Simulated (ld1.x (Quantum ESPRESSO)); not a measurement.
**Logarithmic derivatives: Fr, PAW**

- Element: Fr
- Generator: ld1.x (Quantum ESPRESSO) 7.5
- Type: PAW
- Functional: Wu–Cohen
- Relativity: scalar-relativistic
- Frozen core: [Xe] 4f14 5d10
- Valence charge: 9
- Reference configuration: 6s2 6p6 6d0 7s0.75 7p0.25
- Partial waves: 6s (bound): rcut 2.25, rcutus 2.60 bohr; 7s (bound): rcut 2.25, rcutus 2.60 bohr; 6p (bound): rcut 3.35, rcutus 4.20 bohr; 7p (bound): rcut 3.35, rcutus 4.20 bohr; 6d (bound, empty): rcut 4.10, rcutus 4.40 bohr; 6d channel at 0.9 Ry: rcut 4.10, rcutus 4.40 bohr
- Local potential: all-electron potential smoothed inside 2.10 bohr (lloc = -1)
- Core correction: a·sin(br)/r model core inside 2.05 bohr
- Augmentation charge: BESSEL, radius 1.95 bohr

The phase is arctan(r·u′/u) with u = r·R(r), unwrapped; energies in Ry, scanned from -4 to 5 Ry. A pole is an energy at which the radial function vanishes at the test radius. The pseudo phase is shifted by a multiple of π to meet the all-electron one at the reference energy, and phase errors are pseudo minus all-electron; the curves can meet again beyond the range given. Levels narrower than the energy grid can be missing from the lists of poles. n/a: not evaluated, since a narrow level or a reset projector energy made the automatic matching unsafe.

For each channel, where are the poles, and over which energies does the pseudopotential scatter like the atom?

```csv
channel,radius (bohr),reference energy (Ry),"poles, all-electron","poles, pseudo",unbroken range about the reference energy with phases within 0.05 rad,phase error 1 Ry above the reference energy (rad)
s,4.72,-0.17,"0.52, 3.42","0.52, 2.48, 3.66",n/a,n/a
p,4.72,-0.05,"-0.90, 1.24, 4.39","-0.90, -0.59, 0.62, 4.08",-0.4 to 0.1,-0.289
d,4.72,-0.03,"0.34, 2.50","-1.60, 0.34, 2.23",-1.5 to 1.2,-0.001
```

The ghost test of this file was not conclusive. Its overlap operator is not positive definite in a basis up to 400 Ry (lowest eigenvalue p -0.67, d -0.40), so the file is unfit for use: the generalised eigenproblem breaks down once the basis is large enough, and its test numbers describe a broken file.

Phases in the s channel:

| E (Ry) | all-electron | pseudo |
| --- | --- | --- |
| -4.00 | 1.460 | 1.460 |
| -3.76 | 1.456 | 1.456 |
| -3.52 | 1.452 | 1.452 |
| -3.28 | 1.447 | 1.447 |
| -3.04 | 1.442 | 1.442 |
| -2.80 | 1.435 | 1.435 |
| -2.56 | 1.427 | 1.427 |
| -2.32 | 1.417 | 1.417 |
| -2.08 | -1.714 | -1.714 |
| -1.84 | -1.740 | -1.740 |
| -1.60 | -1.757 | -1.757 |
| -1.36 | -1.779 | -1.779 |
| -1.12 | -1.809 | -1.809 |
| -0.88 | -1.857 | -1.857 |
| -0.64 | -1.947 | -1.947 |
| -0.40 | -2.185 | -2.185 |
| -0.16 | -3.324 | -3.324 |
| 0.08 | -4.394 | -4.394 |
| 0.32 | -4.625 | -4.626 |
| 0.56 | -4.725 | -4.726 |
| 0.80 | -4.794 | -4.796 |
| 1.04 | -4.862 | -4.867 |
| 1.28 | -4.956 | -4.974 |
| 1.52 | -5.156 | -5.243 |
| 1.76 | -5.942 | -6.567 |
| 2.00 | -7.263 | -7.509 |
| 2.24 | -7.588 | -7.720 |
| 2.48 | -7.703 | -7.852 |
| 2.72 | -7.763 | -9.401 |
| 2.96 | -7.802 | -10.856 |
| 3.20 | -7.831 | -10.932 |
| 3.44 | -7.856 | -10.970 |
| 3.68 | -7.878 | -10.998 |
| 3.92 | -7.901 | -11.022 |
| 4.16 | -7.926 | -11.046 |
| 4.40 | -7.959 | -11.074 |
| 4.64 | -8.006 | -11.109 |
| 4.88 | -8.090 | -11.163 |

Run time: the calculation behind this took 2.2 s of wall time on one thread (processor not recorded).
